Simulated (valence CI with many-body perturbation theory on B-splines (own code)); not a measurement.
Values are calculated unless marked as measured or tabulated.
Ds⁶⁹⁺: magnetic and hyperfine properties of the levels

Method: configuration interaction combined with many-body perturbation theory (CI+MBPT): five valence electrons over a frozen Dirac-Fock core [Kr], radial functions for each j: 7 s, 7 p, 8 d, 6 f, 4 g, 1 h, with the one-electron correlation potential Σ1, the two-electron term Σ2, the three-electron term Σ3, Breit, model QED; selected CI, second order for the rest (own B-spline code, finite nucleus).

No measured spectrum was set against this ion. As an estimate, large intervals hold to a few tenths of a per cent, small ones and those within an open d or f shell to about a per cent. The list stops below the first excitations out of the core. Only levels of the ground parity were solved; by the run's estimate the other parity begins above the list, which can be wrong where configurations are misplaced.

A/g_I is the dipole constant over the nuclear g factor μ/I (μ in nuclear magnetons, uniformly magnetised nucleus), B/Q the quadrupole constant per barn. Both hold the static response of the core; the bare values leave it out. Large factors of s and p1/2 electrons are usually good to 5 to 10 %; those of open d and f shells near neutrality can be off by tens of per cent, and small factors of p3/2, d and f electrons come from cancelling terms and can be off by a factor of two or in sign, in half-filled shells by more. B is blank for J = 1/2, where it vanishes, and for nearly pure S terms. Energies count from the lowest level.

Levels are named by their leading jj configuration (3d3/2^4 stands for four electrons in 3d with j = 3/2), which in mixed levels can hold well under half, so a name can repeat and another be missing. Letters in brackets count levels of one name in rising energy.

| Level | E (eV) | g | A/g_I (MHz) | A/g_I bare | B/Q (MHz/b) | B/Q bare |
| --- | --- | --- | --- | --- | --- | --- |
| (4d3/2^4 4d5/2) J=5/2 | 0.00 | 1.212 | 45600 | 48900 | 107000 | 102000 |
| (4d3/2^3 4d5/2^2) J=5/2 [a] | 133.98 | 1.308 | 22100 | 26200 | 30200 | 28300 |
| (4d3/2^3 4d5/2^2) J=7/2 [a] | 141.45 | 1.168 | 51300 | 53900 | 127000 | 122000 |
| (4d3/2^3 4d5/2^2) J=11/2 | 142.83 | 1.084 | 72100 | 74000 | -26800 | -27500 |
| (4d3/2^3 4d5/2^2) J=3/2 [a] | 142.84 | 1.097 | 72900 | 75100 | 96400 | 92800 |
| (4d3/2^3 4d5/2^2) J=9/2 | 146.56 | 1.123 | 62800 | 65000 | 122000 | 117000 |
| (4d3/2^3 4d5/2^2) J=5/2 [b] | 149.39 | 1.115 | 65200 | 67300 | -13300 | -12600 |
| (4d3/2^3 4d5/2^2) J=7/2 [b] | 151.94 | 1.049 | 80800 | 82400 | -144000 | -139000 |
| (4d3/2^3 4d5/2^2) J=1/2 | 153.06 | 1.670 | -50800 | -42700 |  |  |
| (4d3/2^3 4d5/2^2) J=3/2 [b] | 165.38 | 0.813 | 132000 | 131000 | -140000 | -135000 |

Run time: the run behind this took 2.2 min (wall time) on one thread of Arm Neoverse V1. The host was shared with other jobs.
